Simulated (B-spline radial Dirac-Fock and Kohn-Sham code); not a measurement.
# Relativistic shifts of the levels of Po²⁷⁺

System: Po²⁷⁺, [Kr] 4d10 4f11.

Both columns are ΔSCF binding energies of the configuration average from a radial B-spline solver: non-relativistic Hartree-Fock with a point nucleus, and Dirac-Fock with a finite nucleus and the Coulomb interaction alone, averaged over the two j levels with weights 2j+1.

```tsv
shell	Hartree-Fock (eV)	Dirac-Fock (eV)	shift (eV)	shift (%)
1s	84431.5	94472.3	+10040.82	+11.89
2s	15103.8	17835.3	+2731.54	+18.09
2p	14566.2	15502.5	+936.31	+6.43
3s	4289.2	4989.9	+700.74	+16.34
3p	4032.9	4305.8	+272.91	+6.77
3d	3560.7	3547.0	-13.65	-0.38
4s	1571.3	1768.7	+197.43	+12.56
4p	1455.3	1533.7	+78.38	+5.39
4d	1242.2	1244.2	+1.97	+0.16
4f	958.7	944.4	-14.35	-1.50
```

Relativity binds 1s, 2s, 2p, 3s, 3p, 4s, 4p, 4d more strongly, among those listed most of all 2s in relative terms, and 3d, 4f more weakly, because the contracted s and p shells screen the nucleus better.

Values without a named source are computed, but for edge energies of neutral atoms, which are taken from tables.
